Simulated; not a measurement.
Results of a calculation; reference values are marked as such.
Task: Valence configurations of the berkelium ion Bk2+ (all share [Rn]). Code: a radial shooting solver on a logarithmic mesh with Libxc functionals. Model: scalar-relativistic Kohn-Sham, PBE, spin-unpolarised, spherical densities, point nucleus. Order these by energy: 5f7 6d2; 5f7 7p2; 5f8 7s1; 5f8 7p1; 5f7 6d1 7p1; 5f9.

Result: From the lowest, in eV above it: 5f9 0.000; 5f8 7s1 4.359; 5f8 7p1 10.133; 5f7 6d2 14.312; 5f7 6d1 7p1 19.594; 5f7 7p2 25.818. NIST lists [Rn] 5f9 as the ground configuration; this level of theory agrees among the configurations tried. The energies are those of spherical spin-averaged densities, not of single terms.

Cost: 6 timed runs behind this took 0.25 to 0.28 s of wall time each (median 0.26 s), on one thread (processor not recorded).
